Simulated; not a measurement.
Values are calculated unless marked as measured or tabulated.
Coulomb parameter of the 5f shell of the nobelium ion No+ in the model configuration [Rn] 5f13 6d1 7s1, as a second difference U = [E(n + 0.25) + E(n - 0.25) - 2 E(n)] / (0.25)^2 with all orbitals relaxed. "Bare": the charge of the atom changes with n. "Screened": the 6d shell takes up the change at fixed total charge, which measures U(5f,5f) + U(6d,6d) - 2 U(5f,6d). Code: a radial shooting solver on a logarithmic mesh with Libxc functionals. Model: scalar-relativistic Kohn-Sham, PBE, spin-unpolarised, spherical densities, finite nucleus; Fermi nuclear charge, rms radius 5.9 fm (estimated from 0.836 A^(1/3) + 0.57 fm).

| case | configuration | E - E(n) (eV) |
|---|---|---|
| start | [Rn] 5f13 6d1 7s1 | 0.000 |
| bare +0.25 | [Rn] 5f13.25 6d1 7s1 | -4.068 |
| bare -0.25 | [Rn] 5f12.75 6d1 7s1 | 4.921 |
| screened +0.25 | [Rn] 5f13.25 6d0.75 7s1 | -2.513 |
| screened -0.25 | [Rn] 5f12.75 6d1.25 7s1 | 2.742 |

U(bare) = 13.636 eV, U(screened by 6d) = 3.661 eV, against the Slater integral F0(5f,5f) = 24.454 eV with frozen orbitals.

Cost: 5 timed runs behind this needed 0.26 to 0.27 s of wall time each (median 0.27 s), on one thread (processor not recorded).
